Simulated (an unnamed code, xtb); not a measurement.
One start, two levels: H10Si5 (intended: SMILES [SiH2]1[SiH2][SiH2][SiH2][SiH2]1), flat 2D drawing taken as the geometry.

```xyz
15

Si    -0.1002     1.3971    -1.2823
Si    -1.7459     0.7428     0.0768
Si    -0.9789    -0.9379     1.3298
Si     1.1410    -1.3225     0.7451
Si     1.6840     0.1205    -0.8693
H     -1.0920     2.3703    -1.7624
H      0.7762     2.0313    -2.2777
H     -2.9897     0.5344     0.8323
H     -2.5112     1.8061    -0.5904
H     -0.7557    -2.0400     2.2768
H     -2.3282    -0.9151     1.9128
H      2.5226    -1.7951     0.5748
H      1.0722    -2.3717     1.7726
H      2.3148     0.9305    -1.9215
H      2.9908    -0.5507    -0.8173
```
Charge 0, spin multiplicity 1.

With GFN2-xTB (xtb 6.7.1) the first stationary point (minimum) lies 210.0 kcal/mol below the start; the intended bonds are there.

### Question
What does PBE0/def2-TZVP, restricted in the unnamed code give from the same start?

### Answer
A different structure: the run stays in the plane, where the ring comes apart into two Si2H4 and one SiH2; this first stationary point (saddle of order 4, 148i, 146i, 77i, 50i cm⁻¹ (smaller imaginary values count as noise); C2v) lies 171.2 kcal/mol below the start; after following the imaginary mode down by a further 153.4 kcal/mol, the pieces rejoin as an isomer (against the drawing: lost Si1–Si2, Si5–H14; formed Si1–H14, Si2–Si5), SMILES [SiH3][SiH]1[SiH2][SiH2][SiH2]1; point group Cs.
Bond lengths (Å): Si1–Si5 2.337, Si1–H6 1.488, Si1–H7 1.487, Si1–H14 1.488, Si2–Si3 2.351, Si2–Si5 2.358, Si2–H8 1.491, Si2–H9 1.488, Si3–Si4 2.351, Si3–H10 1.491, Si3–H11 1.489, Si4–Si5 2.358, Si4–H12 1.488, Si4–H13 1.491 (the first ones only); angles (°): Si5–Si1–H6 110.7, Si5–Si1–H7 109.1, Si5–Si1–H14 110.7, H6–Si1–H7 108.8, H6–Si1–H14 108.7, H7–Si1–H14 108.8, Si3–Si2–Si5 87.2, Si3–Si2–H8 110.1, Si3–Si2–H9 120.0, Si5–Si2–H8 109.3, Si5–Si2–H9 119.5, H8–Si2–H9 109.0, Si2–Si3–Si4 86.7, Si2–Si3–H10 108.8 (the first ones only). GFN2-xTB: The run left the plane of its flat start without a push: numerical noise or an electronic solution of lower symmetry broke it.
PBE0: Another start of this set ends 8.66 kcal/mol lower at this level (the intended structure, SMILES [SiH2]1[SiH2][SiH2][SiH2][SiH2]1; C2). Bonds are judged by distance (1.2 times the sum of covalent radii, 1.32 for bridging hydrogen, 1.5 where pieces are held stiffly; atoms across a flat four-ring of two O, N, S or halogen bridges, and doubly bridged s-block atoms, are not joined).
